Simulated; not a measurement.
C2H6GeSi can be A, `[SiH3]C#[C][GeH3]`, or B, `C#[C][GeH2][SiH3]`.

Computed with an electronic-structure code on PBE0-D4/def2-TZVP structures; ΔE is electronic, products minus reactants. CCSD(T)/CBS is the MP2 limit (def2-TZVPP, def2-QZVPP) plus CCSD(T) − MP2 in def2-TZVPP, frozen cores. Functionals use def2-TZVPP. B3LYP here is the variant with VWN-RPA as its local correlation; programs differ in this. For Ge outer-core shells are correlated without core-valence functions, which leaves a few kJ/mol of doubt a bond. Scalar relativity is left out up to krypton.

(1) Which isomer does CCSD(T)/CBS put lower? Give the gap. (Estimate.)

(2) Give E(B) − E(A) in kcal/mol with PBE0-D4, ωB97M-V, CCSD/def2-TZVPP, B2PLYP, MP2/def2-TZVPP, CCSD(T)/def2-TZVPP, B3LYP-D4. (An estimate is asked.)

Largest T1 diagnostic: 0.013.

Answers

(1) The calculation gave: A, by 4.4 kcal/mol.

(2) Computed: PBE0-D4 3.1, ωB97M-V 4.7, CCSD/def2-TZVPP 4.8, B2PLYP 5.5, MP2/def2-TZVPP 5.8, CCSD(T)/def2-TZVPP 4.8, B3LYP-D4 4.6. None reverses the order clearly.

In def2-TZVPP, CCSD(T) changes the Hartree–Fock value by −2.5 kcal/mol (the triples alone add −0.1 kcal/mol) and MP2 changes it by −1.4 kcal/mol.

Wall-clock times of runs on species here (10 atoms): PBE0-D4/def2-TZVPP single point (2 runs), 0.9 to 2.9 s each; CCSD(T)/def2-TZVPP single point (2 runs), 29 s to 2 min each. They ran on 4 threads of AMD EPYC 9R45 or Arm Neoverse V1. The hosts were shared, so the times are rough. The program was a development build.
